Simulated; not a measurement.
Computed order of ionisation of copernicium. At each step one electron was removed from each of the four highest sub-shells of the ion before, moves of one valence electron (up to charge 6) and the configuration listed by NIST were tried, and the lowest configuration was kept. Calculated with a radial shooting solver on a logarithmic mesh with Libxc functionals: Dirac Kohn-Sham, PBE, spin-unpolarised, spherical densities, finite nucleus; Fermi nuclear charge, rms radius of each element as measured or else 0.836 A^(1/3) + 0.57 fm. Sub-shells are occupied by j as written (lower j first in brackets).

species        lowest configuration found  margin to the next tried (eV)  IE (eV)
Cn                     [Rn] 5f14 6d10 7s2                          4.823   11.951
Cn+      [Rn] 5f14 6d(3/2: 4, 5/2: 5) 7s2                          1.504   22.688
Cn2+     [Rn] 5f14 6d(3/2: 4, 5/2: 4) 7s2                          0.258   32.615
Cn3+         [Rn] 5f14 6d(3/2: 4, 5/2: 5)                          0.650   43.892
Cn4+         [Rn] 5f14 6d(3/2: 4, 5/2: 4)                          2.176   56.905
Cn5+         [Rn] 5f14 6d(3/2: 4, 5/2: 3)                          3.822   70.570
Cn6+         [Rn] 5f14 6d(3/2: 4, 5/2: 2)                          4.458   84.816
Cn7+         [Rn] 5f14 6d(3/2: 4, 5/2: 1)                          4.730   99.586
Cn8+         [Rn] 5f14 6d(3/2: 4, 5/2: 0)                          5.008   120.13
Cn9+         [Rn] 5f14 6d(3/2: 3, 5/2: 0)                         49.094   136.41
Cn10+        [Rn] 5f14 6d(3/2: 2, 5/2: 0)                         50.107   153.11
Cn11+        [Rn] 5f14 6d(3/2: 1, 5/2: 0)                         51.121   170.21
Cn12+                           [Rn] 5f14                         52.132   240.82
Cn13+        [Hg] 5f14 6p(1/2: 2, 3/2: 3)                         31.787   260.81

Spin polarisation and multiplet splitting are left out, so open shells lie too high by an amount that depends on their filling.

Timing: 15 timed runs behind this took 0.15 to 2.7 s of wall time each (median 0.16 s), on one thread (processor not recorded).
